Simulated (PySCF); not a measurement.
**Simulated absorption spectrum**

Compound: B(NHMe2)Cl3, C2H7BCl3N.
SMILES: `CN(C)->B(Cl)(Cl)Cl`

Method: TDDFT wB97X-D/def2-SVPD, vertical, gas phase, core orbitals frozen in the response (PySCF). Isolated species at its PBE0-D3(BJ)/def2-SVP geometry, gas phase.

Each state is given a Gaussian of 0.25 eV full width at half maximum, with ε(max) = 2.175×10⁸ f / Δν̃ (Δν̃ the width in cm⁻¹). The width is an assumption, not a result. The curve ends short of the highest state used, and states not computed would add to its high-energy end.

```json
{"E (eV)": "7.24", "ε (L mol⁻¹ cm⁻¹)": "0"}
{"E (eV)": "7.26", "ε (L mol⁻¹ cm⁻¹)": "1"}
{"E (eV)": "7.29", "ε (L mol⁻¹ cm⁻¹)": "1"}
{"E (eV)": "7.31", "ε (L mol⁻¹ cm⁻¹)": "2"}
{"E (eV)": "7.33", "ε (L mol⁻¹ cm⁻¹)": "4"}
{"E (eV)": "7.36", "ε (L mol⁻¹ cm⁻¹)": "7"}
{"E (eV)": "7.38", "ε (L mol⁻¹ cm⁻¹)": "12"}
{"E (eV)": "7.41", "ε (L mol⁻¹ cm⁻¹)": "21"}
{"E (eV)": "7.43", "ε (L mol⁻¹ cm⁻¹)": "29"}
{"E (eV)": "7.45", "ε (L mol⁻¹ cm⁻¹)": "40"}
{"E (eV)": "7.48", "ε (L mol⁻¹ cm⁻¹)": "59"}
{"E (eV)": "7.50", "ε (L mol⁻¹ cm⁻¹)": "74"}
{"E (eV)": "7.52", "ε (L mol⁻¹ cm⁻¹)": "89"}
{"E (eV)": "7.55", "ε (L mol⁻¹ cm⁻¹)": "110"}
{"E (eV)": "7.57", "ε (L mol⁻¹ cm⁻¹)": "121"}
{"E (eV)": "7.60", "ε (L mol⁻¹ cm⁻¹)": "134"}
{"E (eV)": "7.62", "ε (L mol⁻¹ cm⁻¹)": "138"}
{"E (eV)": "7.64", "ε (L mol⁻¹ cm⁻¹)": "142"}
{"E (eV)": "7.67", "ε (L mol⁻¹ cm⁻¹)": "150"}
{"E (eV)": "7.69", "ε (L mol⁻¹ cm⁻¹)": "163"}
{"E (eV)": "7.71", "ε (L mol⁻¹ cm⁻¹)": "190"}
{"E (eV)": "7.74", "ε (L mol⁻¹ cm⁻¹)": "272"}
{"E (eV)": "7.76", "ε (L mol⁻¹ cm⁻¹)": "369"}
{"E (eV)": "7.79", "ε (L mol⁻¹ cm⁻¹)": "601"}
{"E (eV)": "7.81", "ε (L mol⁻¹ cm⁻¹)": "829"}
{"E (eV)": "7.83", "ε (L mol⁻¹ cm⁻¹)": "1123"}
{"E (eV)": "7.86", "ε (L mol⁻¹ cm⁻¹)": "1704"}
{"E (eV)": "7.88", "ε (L mol⁻¹ cm⁻¹)": "2187"}
{"E (eV)": "7.90", "ε (L mol⁻¹ cm⁻¹)": "2746"}
{"E (eV)": "7.93", "ε (L mol⁻¹ cm⁻¹)": "3716"}
{"E (eV)": "7.95", "ε (L mol⁻¹ cm⁻¹)": "4441"}
{"E (eV)": "7.98", "ε (L mol⁻¹ cm⁻¹)": "5611"}
{"E (eV)": "8.00", "ε (L mol⁻¹ cm⁻¹)": "6418"}
{"E (eV)": "8.02", "ε (L mol⁻¹ cm⁻¹)": "7212"}
{"E (eV)": "8.05", "ε (L mol⁻¹ cm⁻¹)": "8295"}
{"E (eV)": "8.07", "ε (L mol⁻¹ cm⁻¹)": "8876"}
{"E (eV)": "8.09", "ε (L mol⁻¹ cm⁻¹)": "9288"}
{"E (eV)": "8.12", "ε (L mol⁻¹ cm⁻¹)": "9505"}
{"E (eV)": "8.14", "ε (L mol⁻¹ cm⁻¹)": "9355"}
{"E (eV)": "8.17", "ε (L mol⁻¹ cm⁻¹)": "8718"}
{"E (eV)": "8.19", "ε (L mol⁻¹ cm⁻¹)": "8089"}
{"E (eV)": "8.21", "ε (L mol⁻¹ cm⁻¹)": "7386"}
{"E (eV)": "8.24", "ε (L mol⁻¹ cm⁻¹)": "6403"}
{"E (eV)": "8.26", "ε (L mol⁻¹ cm⁻¹)": "5943"}
```

(1) Where are the band maxima, and which computed states make them?

(2) Coming from long wavelengths, where does ε first pass 100 L mol⁻¹ cm⁻¹?

## Answers

(1) 153 nm (8.12 eV), ε about 9500, made up of S2 (13%) and S3 (86%) (ε in L mol⁻¹ cm⁻¹; maxima over ε = 5, shares over 10%). The states used: S1 7.61 eV (f 0.0012); S2 7.98 eV (f 0.026); S3 8.14 eV (f 0.077); S4 8.31 eV (f 0.0008); S5 8.45 eV (f 0.048); S6 8.51 eV (f 0.071); S7 8.55 eV (f 0.064); S8 8.73 eV (f 0.021); S9 8.74 eV (f 0.015); S10 8.86 eV (f 0.041).

(2) At about 165 nm (7.54 eV), 0.08 eV below S1.

The vertical ionisation energy (ΔSCF) is 10.24 eV, 1.38 eV above S10.


Time and hardware: the TDDFT wB97X-D/def2-SVPD run behind this (14 atoms in its input) took 4.5 min (wall time) on one thread of Arm Neoverse V1, with a peak memory of 1.2 GiB. The host was shared, so the time is rough.
